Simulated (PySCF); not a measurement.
2-chlorobenzonitrile, C7H4ClN.
Bonds: N1–C2 (triple), C2–C3, C3–C4 (aromatic), C4–C5 (aromatic), C5–C6 (aromatic), C6–C7 (aromatic), C7–C8 (aromatic), C8–Cl9, C3–C8 (aromatic). Hydrogens: H10 on C4; H11 on C5; H12 on C6; H13 on C7.

The same species was optimised twice, with GFN2-xTB and with PBE0-D3(BJ)/def2-SVP (PySCF), and the same property calculations (PySCF, gas phase) were run on both structures.

```csv
coordinate,GFN2-xTB,PBE0-D3(BJ)/def2-SVP,change
C2–C3 (Å),1.415,1.430,+0.015
N1≡C2 (Å),1.146,1.159,+0.013
C3–C8 (Å),1.398,1.407,+0.009
C4–C5 (Å),1.381,1.389,+0.008
C5–C6 (Å),1.387,1.395,+0.008
C7–C8 (Å),1.385,1.393,+0.008
C3–C4 (Å),1.396,1.403,+0.007
C6–C7 (Å),1.385,1.392,+0.007
C8–Cl9 (Å),1.727,1.721,-0.006
N1–C2–C3 (°),179.0,178.0,-1.0
C7–C8–Cl9 (°),120.2,119.7,-0.5
C4–C3–C8 (°),119.5,119.2,-0.3
C3–C4–C5 (°),120.1,120.4,+0.3
C3–C8–Cl9 (°),119.7,120.0,+0.3
C2–C3–C8 (°),120.8,121.0,+0.2
C3–C8–C7 (°),120.1,120.3,+0.2
C2–C3–C4 (°),119.7,119.8,+0.1
```

Rotational constants: A = 2016, B = 1396, C = 824.7 MHz (GFN2-xTB) against A = 1976, B = 1386, C = 814.7 MHz (PBE0-D3(BJ)/def2-SVP). Point groups within 0.08 Å: Cs and Cs.

On the GFN2-xTB structure: isotropic polarisability (au) 96.6 [CAM-B3LYP/def2-SVPD]; HOMO (eV) -9.00 [CAM-B3LYP/def2-SVPD]; LUMO (eV) -0.83 [CAM-B3LYP/def2-SVPD]; dipole (D) 5.31 [CAM-B3LYP/def2-SVPD]; HOMO (eV) -7.81 [PBE0/pcSseg-1]; LUMO (eV) -1.87 [PBE0/pcSseg-1]; dipole (D) 5.19 [PBE0/pcSseg-1]; GIAO shielding of N1 (ppm) -60.1 [PBE0/pcSseg-1]; GIAO shielding of C2 (ppm) 65.6 [PBE0/pcSseg-1]; GIAO shielding of C3 (ppm) 68.2 [PBE0/pcSseg-1]; GIAO shielding of C4 (ppm) 45.4 [PBE0/pcSseg-1]; GIAO shielding of C5 (ppm) 54.9 [PBE0/pcSseg-1]; GIAO shielding of C6 (ppm) 48.6 [PBE0/pcSseg-1]; GIAO shielding of C7 (ppm) 51.0 [PBE0/pcSseg-1]; GIAO shielding of C8 (ppm) 35.5 [PBE0/pcSseg-1].

Question: What do these properties become on the PBE0-D3(BJ)/def2-SVP structure?

Answer: 
| property | level | on GFN2-xTB | on PBE0-D3(BJ)/def2-SVP | change |
| --- | --- | --- | --- | --- |
| isotropic polarisability (au) | CAM-B3LYP/def2-SVPD | 96.6 | 98.0 | +1.4 |
| HOMO (eV) | CAM-B3LYP/def2-SVPD | -9.00 | -8.97 | +0.03 |
| LUMO (eV) | CAM-B3LYP/def2-SVPD | -0.83 | -0.88 | -0.05 |
| dipole (D) | CAM-B3LYP/def2-SVPD | 5.31 | 5.31 | 0.00 |
| energy, GFN2-xTB geometry as zero (kcal/mol) | CAM-B3LYP/def2-SVPD | 0.0 | -0.5 | -0.5 |
| HOMO (eV) | PBE0/pcSseg-1 | -7.81 | -7.79 | +0.02 |
| LUMO (eV) | PBE0/pcSseg-1 | -1.87 | -1.92 | -0.05 |
| dipole (D) | PBE0/pcSseg-1 | 5.19 | 5.20 | +0.01 |
| energy, GFN2-xTB geometry as zero (kcal/mol) | PBE0/pcSseg-1 | 0.0 | -0.2 | -0.2 |
| GIAO shielding of N1 (ppm) | PBE0/pcSseg-1 | -60.1 | -66.4 | -6.3 |
| GIAO shielding of C2 (ppm) | PBE0/pcSseg-1 | 65.6 | 63.3 | -2.3 |
| GIAO shielding of C3 (ppm) | PBE0/pcSseg-1 | 68.2 | 65.5 | -2.7 |
| GIAO shielding of C4 (ppm) | PBE0/pcSseg-1 | 45.4 | 43.3 | -2.1 |
| GIAO shielding of C5 (ppm) | PBE0/pcSseg-1 | 54.9 | 53.0 | -1.9 |
| GIAO shielding of C6 (ppm) | PBE0/pcSseg-1 | 48.6 | 46.5 | -2.1 |
| GIAO shielding of C7 (ppm) | PBE0/pcSseg-1 | 51.0 | 48.6 | -2.4 |
| GIAO shielding of C8 (ppm) | PBE0/pcSseg-1 | 35.5 | 34.6 | -0.9 |

The heavy atoms differ by 0.018 Å rms after alignment. Among bonds between heavy atoms C2–C3 changes most (+0.015 Å). Changes are differences of the printed values. Neither structure is proved a minimum here.

Wall times with 13 atoms in the input: PBE0/pcSseg-1 NMR shielding (2 runs), 17 to 37 s each; PBE0-D3(BJ)/def2-SVP geometry optimisation, 74 s; TDDFT CAM-B3LYP/def2-SVPD (2 runs), 56 s to 6 min each. They ran on one thread (processor not recorded). This isn't a like-for-like benchmark.
